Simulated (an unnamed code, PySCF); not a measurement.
C₃H₁₀Si₂, SMILES [SiH3][C@H]1C[C@@H]1[SiH3].

Coordinates come from a ωB97X-D3(BJ)/def2-SVP optimisation. The structure was generated by enumeration; whether it is a known compound was not checked.

Vertical ionisation energy (IE) and electron affinity (EA) in eV. Rows of orbital energies are one-electron estimates. Where ΔSCF, EOM or ADC give a negative EA the extra electron is unbound and the value depends on the basis.

| level | IE | EA |
|---|---|---|
| −ε(HOMO), −ε(LUMO), r2SCAN/def2-TZVP (PySCF) | 7.27 | -0.21 |
| −ε(HOMO), −ε(LUMO), PBE/def2-TZVP (PySCF) | 7.03 | 0.24 |
| ΔSCF, CAM-B3LYP/def2-SVPD (unnamed code), final states of multiplicity 2 and 2 | 10.21 | -1.67 |
| ΔSCF, PBE/def2-SVPD (unnamed code), final states of multiplicity 2 and 2 | 9.68 | -1.30 |

What vertical singlet–triplet gap does ΔSCF give with CAM-B3LYP/def2-SVPD (unnamed code) and with PBE/def2-SVPD (unnamed code)? (An estimate is asked for; the answer gives what the named calculation found.)

7.71 and 6.77 eV (triplet above singlet where positive).
